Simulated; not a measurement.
Ag10+, 37 electrons, occupied as [Ar] 3d10 4s2 4p(1/2: 1, 3/2: 4) 4d(3/2: 2, 5/2: 0) (not the ground configuration).

All-electron calculation, Dirac Kohn-Sham, BLYP, spin-unpolarised, spherical densities, finite nucleus; Fermi nuclear charge, rms radius 4.5454 fm. Program: a radial shooting solver on a logarithmic mesh with Libxc functionals.

Energy parts (eV):
part                       energy
total                 -143826.174
kinetic                150567.235
electron-nucleus      -341233.178
Hartree                 50728.780
exchange-correlation    -3889.012

Orbitals (lengths in bohr, moments of r in powers of bohr; <r^-3> diverges for s and p1/2; r(max) is where P^2 peaks):
orbital,occ.,eigenvalue (eV),r(max),<r^-3>
1s1/2,2,-25525.04,0.02015,-
2s1/2,2,-3933.616,0.1141,-
2p1/2,2,-3670.742,0.08817,-
2p3/2,4,-3495.280,0.09242,3497
3s1/2,2,-884.0500,0.3323,-
3p1/2,2,-779.5657,0.3186,-
3p3/2,4,-748.3658,0.3284,632.5
3d3/2,4,-563.7212,0.2710,97.55
3d5/2,6,-557.4018,0.2738,91.84
4s1/2,2,-278.6809,0.7990,-
4p1/2,1,-243.2148,0.8241,-
4p3/2,4,-236.8105,0.8445,130.9
4d3/2,2,-178.9120,0.9032,16.96
4d5/2,0,-177.8225,0.9095,15.98

The highest occupied level is 4d3/2 at -178.91 eV. The electron density at the nucleus is 1.459e+05 e/bohr^3.

Run time: the run behind this took 0.15 s of wall time on one thread (processor not recorded).
